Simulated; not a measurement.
Program: an electronic-structure code. Geometries: PBE0-D4/def2-TZVP. ΔE: electronic, gas phase. CCSD(T)/CBS adds triple-zeta CCSD(T) − MP2 to the extrapolated MP2 energy (def2 sets, frozen cores). This one scheme is used for every species. Functionals use def2-TZVPP. One conformer a species, not always the lowest.

Reaction (substitution at a C–O bond): `CBCOC` + NH₃ → `CBCN` + CH₃OH

```
             level  ΔE (kJ/mol)
            PBE-D4         11.1
     HF/def2-TZVPP          7.7
    MP2/def2-TZVPP         10.3
CCSD(T)/def2-TZVPP         11.1
```

What does CCSD(T)/CBS give? (An estimate is asked.)

Computed: +9.3 kJ/mol. The listed levels differ from it by 1.8, -1.6, 1.0, 1.8 kJ/mol.

Largest T1 diagnostic among the species: 0.010.

CCSD(T)/CBS has its own doubt, a few kJ/mol and more with outer-core shells, so smaller differences from it don't rank the levels.

Wall times of runs on species here: CCSD(T)/def2-TZVPP single point (4 runs), 1.6 s to 8.6 min each. They ran on 2 to 4 threads of various AMD EPYC and Arm Neoverse processors (where recorded). Some shared hosts; development build.
